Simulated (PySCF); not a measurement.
PySCF was given this input:
```python
from pyscf import gto, scf, dft

mol = gto.M(
    atom='''
C     2.74767004   -0.22779610   -0.21954666
N     1.45682780   -0.02149747   -0.88556790
Si   -0.11712742   -0.01369135   -0.06850418
Cl   -1.49376539   -0.11435545   -1.52967936
Cl   -0.19773203   -1.50143025    1.18365467
Cl   -0.40141768    1.76252179    1.01279940
H     2.58630126   -0.72966405    0.68552258
H     3.33010720   -0.73900077   -0.89628992
H     3.15363784    0.76171538   -0.08352839
H     1.49596528    0.24621409   -1.80052203
''',
    basis='sto-3g',
    verbose=4,
)

mf = dft.RKS(mol)
mf.xc = 'pbe'
mf.kernel()
g = mf.nuc_grad_method()
grad = g.kernel()
```

**Question.** What does this run give for the HOMO-LUMO gap, dipole moment, Mulliken (on the basis functions themselves) charges in atom order, number of basis functions?

**Answer.** 
```yaml
HOMO-LUMO gap: 4.29 eV
dipole_moment: 2.98 D
Mulliken (on the basis functions themselves) charges in atom order: C1 -0.20, N2 -0.46, Si3 0.95, Cl4 -0.27, Cl5 -0.26, Cl6 -0.29, H7 0.11, H8 0.11, H9 0.10, H10 0.21
number_of_basis_functions: 50
```
